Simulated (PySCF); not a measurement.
Method: PBE-D3(BJ)/def2-TZVP // B3LYP-D3(BJ)/def2-TZVP in PySCF.

```python
import json, numpy as np
from pyscf import gto, dft
from fastk import lowrank_exchange
atoms = """
F      0.221079     1.876939    -1.585253
Ga     0.061767     0.538237    -0.416777
Si     2.173819    -0.599066    -0.039531
Si    -2.215746     0.250549     0.376594
H      3.325403     0.310471    -0.242221
H      2.283643    -1.736090    -0.988651
H      2.222814    -1.145731     1.339224
H     -2.797582    -0.959731    -0.257725
H     -2.210903     0.036546     1.845459
H     -3.066168     1.420081     0.057690
"""
def scf(charge, spin, dm0=None):
    mol = gto.M(atom=atoms, basis='def2-tzvp', ecp={}, charge=charge, spin=spin, verbose=4, max_memory=5040)
    mf = dft.KS(mol, xc='pbe').density_fit(auxbasis="def2-universal-jkfit")
    mf.disp = 'd3bj'
    mf.grids.level = 3
    mf.conv_tol = 1e-8
    mf.max_cycle = 60
    mf.kernel(dm0)
    if not mf.converged:
        mf = mf.newton().run(mf.mo_coeff, mf.mo_occ).undo_soscf()
    return mf
mf = scf(0, 0)
lowrank_exchange(mf)  # same exchange matrices as the stock routine, built faster for response steps
e, occ = np.ravel(mf.mo_energy), np.ravel(mf.mo_occ)
ev = 27.211386245988
occupied, empty = np.sort(e[occ > 0]) * ev, np.sort(e[occ == 0]) * ev
print("highest occupied levels (eV):", np.round(occupied[-6:], 3))
print("lowest empty levels (eV):", np.round(empty[:6], 3))
res = dict(converged=bool(mf.converged), energy=mf.e_tot, dispersion=float(mf.get_dispersion()) if mf.do_disp() else 0.0, nlc=bool(mf.do_nlc()), nao=mf.mol.nao, cycles=mf.cycles,
           occupied=occupied[-8:].tolist(), empty=empty[:8].tolist(), dipole=mf.dip_moment().tolist(), s2=float(mf.spin_square()[0]),
           mulliken=mf.mulliken_pop(verbose=3)[1].tolist(), meta_lowdin=mf.mulliken_meta(verbose=3)[1].tolist())
mf.grids = dft.gen_grid.Grids(mf.mol).set(level=1).build()  # coarser grid for the response steps
for singlet, n in ((True, 6), (False, 3)):
    td = mf.TDA(); td.singlet = singlet; td.nstates = n; td.conv_tol = 1e-4; td.kernel(); td.analyze(verbose=3)
    res["singlets" if singlet else "triplets"] = dict(e=(td.e * ev).tolist(), converged=np.ravel(td.converged).tolist(), f=td.oscillator_strength().tolist() if singlet else None)
json.dump(res, open("result.json", "w"))
```

Output (fastk is a local helper that only speeds up exchange builds; the second block of atomic charges is the meta-Löwdin one):

```
nuclear repulsion = 410.78998165713
number of shells = 77
number of NR pGTOs = 320
number of NR cGTOs = 189
basis = def2-tzvp
ecp = {}

******** <class 'pyscf.df.df_jk.DFRKS'> ********
method = DFRKS
initial guess = minao
damping factor = 0
level_shift factor = 0
DIIS = <class 'pyscf.scf.diis.CDIIS'>
diis_start_cycle = 1
diis_space = 8
diis_damp = 0
SCF conv_tol = 1e-08
SCF conv_tol_grad = None
SCF max_cycles = 60
direct_scf = False
XC library pyscf.dft.libxc version 7.1.2
    S. Lehtola, C. Steigemann, M. J. T. Oliveira, and M. A. L. Marques,  SoftwareX 7, 1–5 (2018)
XC functionals = pbe
    J. P. Perdew, K. Burke, and M. Ernzerhof,  Phys. Rev. Lett. 77, 3865 (1996)
    J. P. Perdew, K. Burke, and M. Ernzerhof,  Phys. Rev. Lett. 78, 1396 (1997)
    J. P. Perdew, K. Burke, and M. Ernzerhof,  Phys. Rev. Lett. 77, 3865 (1996)
    J. P. Perdew, K. Burke, and M. Ernzerhof,  Phys. Rev. Lett. 78, 1396 (1997)
radial grids:
    Treutler-Ahlrichs [JCP 102, 346 (1995); DOI:10.1063/1.469408] (M4) radial grids

becke partition: Becke, JCP 88, 2547 (1988); DOI:10.1063/1.454033
grids dens level: 3
symmetrized grids: False
small_rho_cutoff = 0
Initial guess from minao.
tot grids = 132376
Calc dispersion correction with DFTD3.
Parameters: xc=pbe, version=d3bj, atm=False
init E= -2606.00677698377
  HOMO = -0.256267702714702  LUMO = -0.109872245825851  gap/eV = 3.98362
cycle= 1 E= -2606.52780179756  delta_E= -0.521  |g|= 1.23  |ddm|= 2.41
  HOMO = -0.119920140167446  LUMO = -0.0863726204026104  gap/eV = 0.91287
cycle= 2 E= -2603.99009952696  delta_E= 2.54  |g|= 3.83  |ddm|= 2.67
  HOMO = -0.222817066452237  LUMO = -0.10684178121342  gap/eV = 3.15585
cycle= 3 E= -2606.59155598457  delta_E= -2.6  |g|= 0.865  |ddm|= 2.47
  HOMO = -0.226494647666406  LUMO = -0.0995161030452804  gap/eV = 3.45526
cycle= 4 E= -2606.69679331356  delta_E= -0.105  |g|= 0.157  |ddm|= 0.572
  HOMO = -0.236618145182817  LUMO = -0.110317964498755  gap/eV = 3.43680
cycle= 5 E= -2606.69864340261  delta_E= -0.00185  |g|= 0.066  |ddm|= 0.108
  HOMO = -0.232483048878841  LUMO = -0.10600033542984  gap/eV = 3.44177
cycle= 6 E= -2606.69957434623  delta_E= -0.000931  |g|= 0.0184  |ddm|= 0.048
  HOMO = -0.233773477021096  LUMO = -0.107279155984671  gap/eV = 3.44209
cycle= 7 E= -2606.69964095994  delta_E= -6.66e-05  |g|= 0.00552  |ddm|= 0.0149
  HOMO = -0.233676478233626  LUMO = -0.107102428405298  gap/eV = 3.44426
cycle= 8 E= -2606.69964791216  delta_E= -6.95e-06  |g|= 0.000611  |ddm|= 0.00366
  HOMO = -0.233670066827138  LUMO = -0.107094413130937  gap/eV = 3.44430
cycle= 9 E= -2606.69964796772  delta_E= -5.56e-08  |g|= 9.91e-05  |ddm|= 0.000381
  HOMO = -0.233676427153164  LUMO = -0.107099309482976  gap/eV = 3.44434
cycle= 10 E= -2606.69964797133  delta_E= -3.6e-09  |g|= 3.63e-05  |ddm|= 0.000145
  HOMO = -0.233671340653629  LUMO = -0.107095106697038  gap/eV = 3.44431
Extra cycle  E= -2606.6996479708  delta_E= 5.31e-10  |g|= 5.8e-05  |ddm|= 9.52e-05
converged SCF energy = -2606.6996479708
highest occupied levels (eV): [-8.844 -8.731 -8.615 -8.545 -8.213 -6.359]
lowest empty levels (eV): [-2.914 -1.347 -1.244 -0.097  0.218  0.284]
Calc dispersion correction with DFTD3.
Parameters: xc=pbe, version=d3bj, atm=False
Dipole moment(X, Y, Z, Debye): -0.18686, -1.50839,  1.37109
 ** Mulliken atomic charges  **
charge of    0F =     -0.35231
charge of    1Ga =      0.52796
charge of    2Si =     -0.07921
charge of    3Si =     -0.07838
charge of    4H =      0.00323
charge of    5H =     -0.00430
charge of    6H =     -0.00806
charge of    7H =     -0.00556
charge of    8H =     -0.00713
charge of    9H =      0.00376
 ** Mulliken atomic charges  **
charge of    0F =     -0.47263
charge of    1Ga =      0.49189
charge of    2Si =      0.13954
charge of    3Si =      0.13967
charge of    4H =     -0.04618
charge of    5H =     -0.04791
charge of    6H =     -0.05526
charge of    7H =     -0.04931
charge of    8H =     -0.05328
charge of    9H =     -0.04652
tot grids = 40376

******** <class 'pyscf.tdscf.rks.TDA'> for <class 'pyscf.df.df_jk.DFRKS'> ********
nstates = 6 singlet
deg_eia_thresh = 1.000e-03
wfnsym = None
conv_tol = 0.0001
eigh lindep = 1e-12
eigh level_shift = 0
eigh max_cycle = 100

Excitation energies (eV)
[3.69606295 5.24640823 5.58024523 5.68704385 5.87853153 5.99380148]

** Singlet excitation energies and oscillator strengths **
Excited State   1:      3.69606 eV    335.45 nm  f=0.0000
Excited State   2:      5.24641 eV    236.32 nm  f=0.0002
Excited State   3:      5.58025 eV    222.18 nm  f=0.0193
Excited State   4:      5.68704 eV    218.01 nm  f=0.0012
Excited State   5:      5.87853 eV    210.91 nm  f=0.1944
Excited State   6:      5.99380 eV    206.85 nm  f=0.0105

******** <class 'pyscf.tdscf.rks.TDA'> for <class 'pyscf.df.df_jk.DFRKS'> ********
nstates = 3 triplet
deg_eia_thresh = 1.000e-03
wfnsym = None
conv_tol = 0.0001
eigh lindep = 1e-12
eigh level_shift = 0
eigh max_cycle = 100

Excitation energies (eV)
[3.15013813 4.68728952 4.76909651]

** Triplet excitation energies and oscillator strengths **
Excited State   1:      3.15014 eV    393.58 nm  f=0.0000
Excited State   2:      4.68729 eV    264.51 nm  f=0.0000
Excited State   3:      4.76910 eV    259.97 nm  f=0.0000
```

Cost: about 90 core-seconds (a rough figure).
